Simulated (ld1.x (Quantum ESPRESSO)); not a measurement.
## plutonium (Pu): PAW pseudisation with revPBE, scalar-relativistic reference atom.

ld1.x (Quantum ESPRESSO) 7.5 input, shortened:

```
&input
   title='Pu', zed=94., rel=1, dft='REVPBE', iswitch=3,
   config='[Rn] 5f6 6d0 7s2 7p0'
 /
 &inputp
   pseudotype=3, lpaw=.true., tm=.true., lloc=-1, rcloc=2.20,
   nlcc=.true., new_core_ps=.true., rcore=0.95,
   which_augfun='PSQ', rmatch_augfun=0.80
 /
8
6S  1  0   2.00   0.00  1.80  1.90  0.0
7S  2  0   2.00   0.00  1.80  1.90  0.0
6P  2  1   6.00   0.00  2.30  3.10  0.0
7P  3  1   0.00   0.00  2.30  3.10  0.0
6D  3  2   0.00   0.00  3.35  4.50  0.0
6D  3  2   0.00   0.40  3.35  4.50  0.0
5F  4  3   6.00   0.00  1.05  1.25  0.0
5F  4  3   0.00   0.45  1.05  1.25  0.0
 &test
   configts(1)='5f6 6s2 6p6 6d0 7s2 7p0'
 /
```

Poles of the logarithmic derivatives, all-electron (AE) and pseudo (PS). s: poles at 0.0, 2.4 (AE) and 0.0, 2.4 (PS) Ry. d: poles at 0.1, 1.8, 4.8 (AE) and -0.3, 0.0, 1.0 (PS) Ry. f: poles at -0.1, 1.4, 3.6 (AE) and -0.1, 1.4, 3.6 (PS) Ry. Test radius 4.89 bohr.

* Configuration tests: test run stopped at test 3 of 7 (negative rho)
* Lowest eigenvalue of the overlap operator: -2.60 (d channel); it is negative, so in a basis up to 400 Ry S is not positive definite and the file is unfit for use
* Density cutoff estimated by the generator: 830 Ry

The ghost test of this file was not conclusive. Its overlap operator is not positive definite in a basis up to 400 Ry (lowest eigenvalue p -0.22, d -2.60), so the file is unfit for use: the generalised eigenproblem breaks down once the basis is large enough, and its test numbers describe a broken file.

Time and hardware: the calculation behind this took 2.1 s of wall time on one thread (processor not recorded).
